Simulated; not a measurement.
Reactions of `CB(F)CO`.

Program: an electronic-structure code. Geometries: PBE0-D4/def2-TZVP. ΔE: electronic, gas phase. CBS: MP2 limit from def2 TZ/QZ plus the TZ coupled-cluster correction, frozen cores. This one scheme is used for every species. DFT in def2-TZVPP. B3LYP here is the variant with VWN-RPA as its local correlation; programs differ in this. def2 core potentials past Kr. For Sn outer-core shells are correlated without core-valence functions, which leaves a few kJ/mol of doubt a bond. Each species was taken in one conformer, which may not be the lowest. Close contacts that the SMILES don't draw, and that count in the energies: O···B 1.75 Å in `BC(F)CO`.

```
                                                  reaction  r2SCAN-D4 (kcal/mol)  B3LYP-D4 (kcal/mol)  CCSD(T)/CBS(def2) (kcal/mol)
`CB(F)CO` + `[NH2][SnH2][OH]` → `C[O][SnH2][NH2]` + `OCBF`                  25.3                 23.4                          24.7
                        `CB(F)CO` + HCl → `CB(F)CCl` + H₂O                  -7.9                 -7.9                          -9.3
                        `CB(F)CO` + H₂O → `CB(O)F` + CH₃OH                 -35.9                -36.0                         -34.7
                             `CB(F)CO` + H₂ → `OCBF` + CH₄                  -3.4                 -4.7                          -4.2
                           `CB(F)CO` + H₂O → `OCO` + `CBF`                   9.7                  9.2                          10.9
                  `CB(F)CO` + `BNC` → `BN(C)B(C)F` + CH₃OH                 -20.7                -21.0                         -22.0
                                     `CB(F)CO` → `BC(F)CO`                  64.0                 64.4                          63.9
                         `CB(F)CO` + H₂S → `OCB(F)S` + CH₄                 -18.4                -17.3                         -16.9
                         `CB(F)CO` + H₂O → `CB(O)CO` + H–F                   3.2                  3.0                           2.3
     `CB(F)CO` + `C=CCOC(C)=O` → `CB(F)OC(C)=O` + `C=CCCO`                 -38.2                -37.6                         -38.9
```

Largest T1 diagnostic: 0.014, for `CB(F)OC(C)=O`.

Wall-clock times of runs on species here (2 to 15 atoms): PBE0-D4/def2-TZVPP single point (23 runs), 0.05 to 4.4 s each on 2 to 4 threads, plus one NVIDIA H100 GPU for 2 of the runs; r2SCAN-D4/def2-TZVPP single point (23 runs), 0.2 to 7.5 s each on 2 to 4 threads, plus one NVIDIA H100 GPU for 2 of the runs; CCSD(T)/def2-TZVPP single point (23 runs), 0.1 s to 19 min each on 2 to 4 threads, plus one NVIDIA H100 GPU for 3 of the runs; PBE0-D4/def2-TZVP vibrational analysis (16 runs), 0.15 s to 4.3 min each on 2 to 4 threads. They ran on various AMD EPYC and Arm Neoverse processors (where recorded). Some hosts and some GPUs were shared, so the times are rough. The program was a development build.
